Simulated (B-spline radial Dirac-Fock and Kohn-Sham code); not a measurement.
**Compton profile of Th¹³⁺**

System: thorium as Th¹³⁺, [Xe] 4f14 5d9.

The computed values come from a B-spline atomic structure program: the impulse approximation on Dirac-Fock orbitals of the configuration average with a finite nucleus. pz is in atomic units of momentum; subshell profiles are per electron, for a selection of subshells; open shells are spread over both j values by their weights.

| pz | J total | J 3s1/2 | J 4f7/2 | J 5p1/2 | J 5d5/2 |
| --- | --- | --- | --- | --- | --- |
| 0 | 5.613 | 0.0603 | 0.0498 | 0.161 | 0.146 |
| 0.3 | 5.596 | 0.0602 | 0.0498 | 0.161 | 0.146 |
| 0.4 | 5.583 | 0.0601 | 0.0498 | 0.161 | 0.146 |
| 0.5 | 5.566 | 0.0600 | 0.0498 | 0.160 | 0.146 |
| 0.6 | 5.545 | 0.0599 | 0.0498 | 0.160 | 0.146 |
| 0.8 | 5.489 | 0.0596 | 0.0498 | 0.159 | 0.146 |
| 1 | 5.413 | 0.0592 | 0.0498 | 0.156 | 0.146 |
| 1.2 | 5.316 | 0.0588 | 0.0498 | 0.152 | 0.145 |
| 1.4 | 5.195 | 0.0582 | 0.0498 | 0.146 | 0.143 |
| 1.6 | 5.050 | 0.0576 | 0.0498 | 0.139 | 0.139 |
| 1.8 | 4.882 | 0.0569 | 0.0498 | 0.129 | 0.134 |
| 2 | 4.694 | 0.0562 | 0.0498 | 0.118 | 0.127 |
| 2.5 | 4.168 | 0.0540 | 0.0497 | 0.0873 | 0.104 |
| 3 | 3.642 | 0.0514 | 0.0496 | 0.0580 | 0.0755 |
| 4 | 2.843 | 0.0454 | 0.0487 | 0.0217 | 0.0295 |
| 5 | 2.384 | 0.0388 | 0.0464 | 0.0123 | 0.0104 |
| 7 | 1.761 | 0.0259 | 0.0375 | 0.0105 | 0.00639 |
| 10 | 1.051 | 0.0119 | 0.0211 | 0.00291 | 0.00328 |
| 15 | 0.5181 | 0.00485 | 0.00584 | 0.00113 | 0.000495 |
| 20 | 0.2962 | 0.00457 | 0.00148 | 0.000637 | 0.000424 |
| 30 | 0.1187 | 0.00214 | 0.000110 | 7.96e-05 | 0.000169 |
| 40 | 0.05680 | 0.000503 | 1.13e-05 | 6.53e-05 | 4.23e-05 |
| 60 | 0.01859 | 0.000145 | < 1e-6 | 3.00e-05 | 3.04e-06 |
| 100 | 0.004326 | 8.08e-05 | < 1e-6 | 3.78e-06 | < 1e-6 |

J(0) = 5.613. The 5d5/2 subshell gives the largest part, 14 %.

Mean momentum ⟨p⟩ by subshell (a.u.): 1s1/2 107, 2s1/2 38.0, 2p1/2 49.4, 2p3/2 40.3, 3s1/2 18.9, 3p1/2 22.5, 3p3/2 19.8, 3d3/2 23.8, 3d5/2 22.9, 4s1/2 10.1, 4p1/2 11.3, 4p3/2 10.2, 4d3/2 11.4, 4d5/2 11.1, 4f5/2 12.1, 4f7/2 11.9, 5s1/2 4.97, 5p1/2 5.37, 5p3/2 4.90, 5d3/2 5.09, 5d5/2 4.95.
